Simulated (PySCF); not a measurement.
# Which determinant of KAt lies lowest?

Unrestricted PBE0; basis K def2-SVP, At def2-SVP with ECP60; scalar-relativistic core potentials; PySCF 2.14. Outer shells of the fragments: K 4s1; At 5d10 6s2 6p5.

Followed along the bond (rough minima from three points):

```json
{"2Ms+1": "1", "unpaired": "none", "⟨S²⟩ at the start": "0.00", "R at minimum (Å)": "3.17", "Te (eV)": "0.00"}
{"2Ms+1": "3", "unpaired": "σ ↑, π ↑", "⟨S²⟩ at the start": "2.00", "R at minimum (Å)": "none in the scan", "Te (eV)": "≤ 3.15"}
```

Solutions found at the starting distance of 3.370 Å, counted from the lowest of them; the search is not exhaustive and high or unbound solutions are not listed, so other states can lie among these:

| 2Ms+1 | unpaired | term | E (eV) | ⟨S²⟩ | ⟨Lz²⟩ | μ (D) |
| --- | --- | --- | --- | --- | --- | --- |
| 1 | none | ¹Σ⁺ | 0.00 | 0.00 | 0.00 | -11.91 |
| 3 | σ ↑, π ↑ | ³Π | 3.19 | 2.00 | 1.00 | 2.55 |
| 1 | σ ↑, π ↓ | mixed | 3.21 | 1.00 | 1.00 | 2.74 |
| 3 | σ ↑↑ | ³Σ⁺ | 3.44 | 2.00 | 0.00 | 2.32 |
| 3 | π ↑↑ | mixed | 4.57 | 2.00 | 2.00 | 0.84 |
| 3 | π ↑↑ | mixed | 4.65 | 2.00 | 2.00 | 1.07 |
| 3 | σ ↑, π ↑ | ³Π | 4.90 | 2.00 | 1.00 | 0.70 |

A term symbol is given only where ⟨S²⟩ and ⟨Lz²⟩ are close to those of a pure state; real π, δ and φ orbitals otherwise mix terms. A positive dipole means K(−)At(+).

Spin–orbit coupling is left out, which matters for elements this heavy, above all for dissociation energies. Counting both spins, an empty level lies below a filled one in some of these solutions, because spin and occupation are held.

Time and hardware: the PySCF run behind this (2 atoms in its input) took 6.4 s of wall time on one thread of Arm Neoverse V2. The host was shared with other jobs.
